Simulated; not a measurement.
Someone proposes this structure and relaxes it. [Sc(CH3)2]+, start shape: linear.

```xyz
9

Sc     0.0000     0.0000     0.0000
C      0.0000     0.0000     2.5798
H     -1.0275     0.0000     2.9437
H      0.5137    -0.8898     2.9437
H      0.5137     0.8898     2.9437
C      0.0000     0.0000    -2.5798
H      1.0275     0.0000    -2.9437
H     -0.5137    -0.8898    -2.9437
H     -0.5137     0.8898    -2.9437
```
Charge +1, spin multiplicity 1.

Q: Does this structure survive relaxation with PBE-D3(BJ)/def2-TZVP, restricted, and what comes out?

A: After 19 energy evaluations the energy has fallen by 2.65 eV and the intended bonds are there, in a shape that is bent, 105°. The end point (C1): not proven a minimum (small imaginary modes left: 11i cm⁻¹).

Final distances Sc1–C2 2.087 Å, Sc1–C6 2.088 Å; angles at Sc1 105°.

Bonds are judged by distance (1.2 times the sum of covalent radii, 1.32 for bridging hydrogen, 1.5 where pieces are held stiffly; atoms across a flat four-ring of two O, N, S or halogen bridges, and doubly bridged s-block atoms, are not joined).
